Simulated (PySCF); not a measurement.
The PySCF input:
```python
from pyscf import gto, scf, dft, solvent

mol = gto.Mole()
mol.atom = '''
    C    -0.02171922    1.61302434   -1.10009600
    Si    0.21094138   -0.04053871   -0.21294604
    C    -0.55597779   -1.58484642   -0.98026477
    C     1.66873906   -0.22473596    0.97160207
    O    -1.23595566    0.18206118    1.28309104
    H     0.66776016    1.69268943   -1.93685807
    H     0.17330825    2.46502187   -0.45137380
    H    -1.02409847    1.72928014   -1.50815167
    H    -0.72348515   -2.36401197   -0.23933473
    H     0.10239895   -2.00319413   -1.73777248
    H    -1.50682707   -1.37928866   -1.46857004
    H     1.49442882   -1.00544542    1.70934276
    H     2.57070206   -0.49685878    0.42872678
    H     1.88998473    0.69679269    1.50701764
    H    -1.08363240    0.79462054    2.01199083
    H    -2.17232643    0.16079499    1.05405121
'''
mol.basis = '6-31g'
mol.charge = 1
mol.verbose = 3
mol.build()

mf = dft.RKS(mol)
mf.xc = 'm062x'
mf = mf.PCM()
mf.with_solvent.method = 'IEF-PCM'
mf.with_solvent.eps = 78.3553
mf.with_solvent.vdw_scale = 1.1
mf.kernel()
```

Q: What does this run give for the HOMO-LUMO gap, nuclear repulsion energy, Mulliken (on the basis functions themselves) charges in atom order, total energy, number of basis functions?

A: 
| Quantity | Result |
|---|---|
| HOMO-LUMO gap | 10.92 eV |
| nuclear repulsion energy | 250.6809 Eh |
| Mulliken (on the basis functions themselves) charges in atom order | C1 -0.82, Si2 1.21, C3 -0.82, C4 -0.82, O5 -0.79, H6 0.23, H7 0.22, H8 0.22, H9 0.22, H10 0.23, H11 0.22, H12 0.22, H13 0.23, H14 0.22, H15 0.50, H16 0.50 |
| total energy | -485.3404 Eh |
| number of basis functions | 71 |
